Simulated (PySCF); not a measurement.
C2H6Mg, triplet, at a GFN2-xTB geometry (such geometries of metal compounds can be far from the true shape) (a higher spin typed on purpose: for a closed-shell molecule this is an excited state).

PySCF was given this input:
```python
from pyscf import gto, scf, dft

mol = gto.M(
    atom='''
Mg    0.006492    0.006596    0.009254
C     1.776502    0.275413   -1.453055
H     2.442280   -0.566723   -1.296536
H     2.249841    1.220078   -1.207203
H     1.353384    0.279702   -2.452066
C    -1.783744   -0.282771    1.442733
H    -2.267497   -1.208450    1.149181
H    -2.433159    0.575990    1.309535
H    -1.379303   -0.335604    2.447980
''',
    basis='aug-cc-pvdz',
    charge=0,
    spin=2,
    verbose=4,
)

mf = dft.UKS(mol)
mf.xc = 'b3lyp'
mf.kernel()
```

Q: Estimate the nuclear repulsion energy that B3LYP/aug-cc-pVDZ (PySCF) returns for this input.

A: 74.5608 Eh

Q: What number of basis functions does B3LYP/aug-cc-pVDZ give?

A: 127

Q: What is the computed Mulliken (on the basis functions themselves) charges in atom order (B3LYP/aug-cc-pVDZ)?

A: Mg1 -0.02, C2 0.99, H3 -0.33, H4 -0.33, H5 -0.33, C6 0.99, H7 -0.33, H8 -0.33, H9 -0.33. Mulliken charges are unreliable with diffuse functions such as those of aug-cc-pVDZ: the strongly positive carbons are an artefact of the partitioning, not the real polarity of the bonds.

Q: Give the HOMO energy at the level B3LYP/aug-cc-pVDZ.

A: -3.05 eV

Q: Estimate the <S^2> that B3LYP/aug-cc-pVDZ returns for this input.

A: 2.008

Q: What is the computed total energy (B3LYP/aug-cc-pVDZ)?

A: -279.7856 Eh

These values belong to the state on which the SCF converged, which isn't shown to be the lowest.

Q: Roughly what does it cost on one core?

A: very roughly 21 core-seconds.
